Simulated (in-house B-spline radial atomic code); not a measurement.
## Ionising U⁷⁴⁺ with different functionals

Computed with a B-spline radial code for spherical atoms: scalar-relativistic (spin-free X2C) Hamiltonian, Fermi nucleus of rms radius 5.8571 fm, spin-polarised at highest spin, spherical fractional occupations for the functionals, the average over the highest-spin determinants for Hartree-Fock. The ionisation energy is the difference of two self-consistent energies, [Ne] 3s2 3p6 → [Ne] 3s2 3p5, without Breit or QED terms; ε is the level of the shell that loses the electron (its least bound occupied spin orbital). There is no spin-orbit coupling in this Hamiltonian.

Hybrids are left out here: with spherical fractional occupations of an open shell their exact exchange keeps a self-interaction that integer-occupation calculations don't have.

| method | rung | ΔSCF (eV) | -ε(3p) (eV) |
| --- | --- | --- | --- |
| Hartree-Fock | Hartree-Fock | ? | ? |
| LDA PW92 | LDA | 10021.8 | 9941.5 |
| PBE | GGA | 10024.8 | 9944.8 |
| OLYP | GGA | 10030.9 | 9951.3 |
| SCAN | meta-GGA | ? | ? |

Problem. What does SCAN give?

Solution. ΔSCF 10031.1 eV, and -ε(3p) = 9953.0 eV.

Problem. What does Hartree-Fock give?

Solution. ΔSCF 10024.1 eV, and -ε(3p) = 10025.4 eV.

Problem. How do they compare with the NIST value?

Solution. NIST lists 9720 eV ± 90 (tabulated theory, ground level to ground level). Errors run from +301.8 to +311.1 eV. The correlated functionals all miss on the same side by more than they spread, so the cause is common to them (spin-orbit coupling, Breit-QED terms, multiplet and fine-structure energies, or a listed next ion that isn't the cheapest removal here) and closeness doesn't rank the functionals. Hartree-Fock also lacks correlation.

Timing: 5 timed runs behind this took 0.13 to 0.19 s of wall time each (median 0.16 s), on one thread (processor not recorded).
